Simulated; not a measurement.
Computed with an electronic-structure code on PBE0-D4/def2-TZVP structures; ΔE is electronic, products minus reactants. CCSD(T)/CBS is the MP2 limit (def2-TZVPP, def2-QZVPP) plus CCSD(T) − MP2 in def2-TZVPP, frozen cores. DFT in def2-TZVPP. Elements past krypton have def2 core potentials. For Sn outer-core shells are correlated without core-valence functions, which leaves a few kJ/mol of doubt a bond. One conformer a species, not always the lowest.

`[AlH2][O][SiH2]S` + `C=[CH][SnH2][CH3]` → `[CH3][SnH2][SiH2]S` + `C=C[O][AlH2]`  (redistribution)

CCSD(T)/CBS gives +34.3 kcal/mol.

(1) Another level gave +36.2 kcal/mol. Which?
A. B2PLYP/def2-TZVPP
B. ωB97X-V/def2-TZVPP
C. PBE/def2-TZVPP
D. HF/def2-TZVPP

Largest T1 diagnostic among the species: 0.013.

Results:

(1) D. HF/def2-TZVPP 36.2, ωB97X-V 31.4, PBE 24.8, B2PLYP 32.8 kcal/mol.

From PBE to PBE0 (25 % exact exchange), in def2-TZVPP and without D4, ΔE moves by +2.4 kcal/mol.

CCSD(T)/CBS has its own doubt, a few kJ/mol and more with outer-core shells, so smaller differences from it don't rank the levels.

Wall-clock times of runs on species here (9 to 12 atoms): PBE0-D4/def2-TZVPP single point (4 runs), 2 to 3.7 s each; PBE0-D4/def2-TZVP vibrational analysis (3 runs), 1.9 to 2.3 min each. They ran on 2 to 4 threads of various Arm Neoverse and Intel Xeon processors. The hosts were shared with other jobs. The program was a development build.
